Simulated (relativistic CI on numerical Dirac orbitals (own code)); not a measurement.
**Energy levels of Cm32+**

Calculated at this level of theory: Dirac-Coulomb-Breit CI, separate exchange-only KLI orbitals for each configuration, model QED, unscaled Slater integrals (own radial code, finite nucleus).

Configuration list (outside the closed core [Kr] 4d10): 4f14.5s2.5p2, 4f14.5s.5p3, 4f14.5s2.5p.5d, 4f14.5p4, 4f14.5s2.5d2, 4f14.5s.5p2.5d, 4f14.5s2.5p.5f, 4f14.5p2.5d2, 4f14.5s2.5p.5g, 4f14.5s.5p2.5f, 4f12.5s2.5p4, 4f14.5s2.5f2, 4f13.5s2.5p3, 4f14.5p3.5d, 4f13.5s.5p4, 4f14.5s.5p.5d2. Levels of other configurations are missing.

```tsv
No.	Configuration	Term	J	E (eV)	%	jj configuration (%)
41	5s.5p2(3P)<4P>.5d	5D	0	365.963	84	5s 5p1/2 5p3/2 5d3/2 (97)
42	5s.5p3(2P°)	1P°	1	366.130	37	5s 5p3/2^3 (95)
43	5s.5p2(3P)<4P>.5d	5D	1	366.397	54	5s 5p1/2 5p3/2 5d3/2 (98)
44	5s.5p2(3P)<4P>.5d	5F	2	366.618	45	5s 5p1/2 5p3/2 5d3/2 (94)
45	5s.5p2(3P)<4P>.5d	5F	3	367.185	26	5s 5p1/2 5p3/2 5d3/2 (68)
46	4f14.5s2.5p.5f	3G	3	370.284	29	5s 5p1/2 5p3/2 5d3/2 (50)
47	5s.5p2(1D)<2D>.5d	3G	4	372.280	30	5s 5p1/2 5p3/2 5d3/2 (72)
48	4f14.5s2.5p.5f	3F	2	373.704	36	5p1/2 5f5/2 (72)
49	4f14.5s2.5p.5f	3D	3	377.249	32	5p1/2 5f7/2 (62)
50	5s.5p2(1D)<2D>.5d	3F	2	379.899	61	5s 5p1/2 5p3/2 5d3/2 (82)
51	4f14.5s2.5p.5f	3G	4	380.782	28	5p1/2 5f7/2 (69)
52	5s.5p2(3P)<4P>.5d	5D	4	381.795	50	5s 5p1/2 5p3/2 5d5/2 (97)
53	5s.5p2(3P)<4P>.5d	5P	1	382.239	23	5s 5p1/2 5p3/2 5d3/2 (95)
54	5s.5p2(3P)<4P>.5d	5P	3	382.276	32	5s 5p1/2 5p3/2 5d3/2 (53)
55	5s.5p2(1D)<2D>.5d	3D	2	382.542	30	5s 5p1/2 5p3/2 5d3/2 (88)
56	5s.5p2(3P)<2P>.5d	3D	1	384.077	33	5s 5p1/2 5p3/2 5d3/2 (91)
57	5s.5p2(1D)<2D>.5d	3G	3	388.460	33	5s 5p1/2 5p3/2 5d3/2 (71)
58	5s.5p2(1D)<2D>.5d	3G	5	389.235	58	5s 5p1/2 5p3/2 5d5/2 (98)
59	5s.5p2(3P)<4P>.5d	3P	2	389.654	39	5s 5p1/2 5p3/2 5d5/2 (94)
60	5s.5p2(1D)<2D>.5d	3D	1	390.622	56	5s 5p1/2 5p3/2 5d3/2 (70)
61	5s.5p2(3P)<4P>.5d	3F	3	394.366	40	5s 5p1/2 5p3/2 5d5/2 (90)
62	5s.5p2(1D)<2D>.5d	3P	0	394.700	78	5s 5p1/2 5p3/2 5d3/2 (86)
63	5s.5p2(3P)<2P>.5d	3F	2	397.244	29	5s 5p1/2 5p3/2 5d3/2 (60)
64	5s.5p2(3P)<4P>.5d	3P	1	397.436	42	5s 5p1/2 5p3/2 5d5/2 (60)
65	5s.5p2(3P)<4P>.5d	3D	3	397.878	56	5s 5p1/2 5p3/2 5d5/2 (88)
66	5s.5p2(1D)<2D>.5d	1D	2	398.688	41	5s 5p1/2 5p3/2 5d5/2 (65)
67	5s.5p2(1D)<2D>.5d	1G	4	398.798	50	5s 5p1/2 5p3/2 5d5/2 (90)
68	5s.5p2(3P)<4P>.5d	3D	1	403.751	44	5s 5p1/2 5p3/2 5d5/2 (94)
69	5s.5p2(3P)<2P>.5d	3D	3	404.074	37	5s 5p1/2 5p3/2 5d5/2 (85)
70	5s.5p2(3P)<2P>.5d	3F	4	404.884	49	5s 5p1/2 5p3/2 5d5/2 (84)
71	5s.5p2(1D)<2D>.5d	3P	1	408.517	32	5s 5p1/2 5p3/2 5d5/2 (96)
72	5s.5p2(3P)<4P>.5d	3P	0	408.623	47	5s 5p1/2 5p3/2 5d5/2 (87)
73	5s.5p2(1D)<2D>.5d	3D	2	409.320	47	5s 5p1/2 5p3/2 5d5/2 (94)
74	5s.5p2(1D)<2D>.5d	1F	3	410.789	41	5s 5p1/2 5p3/2 5d5/2 (88)
75	5s.5p2(3P)<2P>.5d	3P	2	412.465	36	5s 5p1/2 5p3/2 5d5/2 (88)
76	4f14.5s2.5d2	3F	2	432.158	66	5d3/2^2 (89)
77	4f13.5p3(4S°)	5F	5	432.475	56	4f7/2^7 5p1/2 5p3/2^2 (100)
78	4f13.5p3(2D°)	3F	4	432.844	38	4f7/2^7 5p1/2 5p3/2^2 (100)
79	4f13.5p3(4S°)	3F	3	433.788	45	4f7/2^7 5p1/2 5p3/2^2 (99)
80	4f13.5p3(4S°)	3F	2	433.836	52	4f7/2^7 5p1/2 5p3/2^2 (100)
81	4f13.5p3(2D°)	3G	5	436.692	77	4f7/2^7 5p1/2 5p3/2^2 (100)
82	4f13.5p3(2D°)	3F	4	436.821	58	4f7/2^7 5p1/2 5p3/2^2 (99)
83	4f13.5p3(2D°)	3H	6	436.933	100	4f7/2^7 5p1/2 5p3/2^2 (100)
84	4f13.5p3(2D°)	1P	1	437.232	60	4f7/2^7 5p1/2 5p3/2^2 (99)
85	4f14.5s2.5d2	3P	0	437.280	65	5d3/2^2 (89)
```

Energies count from the lowest computed level; ° marks odd parity. Percentages are summed over parent terms; the parents shown are those of the largest component, closed shells are left out there, and <> holds an intermediate term. Filled j subshells are mostly left out of the jj labels.

The mean weight of the leading LS term, summed over parents, in these 45 levels is 47 %, and that of the leading jj configuration (from the same eigenvectors) 85 %, so jj coupling describes them better and the LS labels are nominal.

At this charge energies of transitions that change n are usually good to better than 1 %, and those within a shell (Δn = 0) to a few per cent.

LS names give the leading component of a level, which can be under half, so a name can repeat, a term be missing and a line seem to break the LS rules.

Time and hardware: the run behind this needed 2.1 s (wall time) on one thread (processor not recorded).
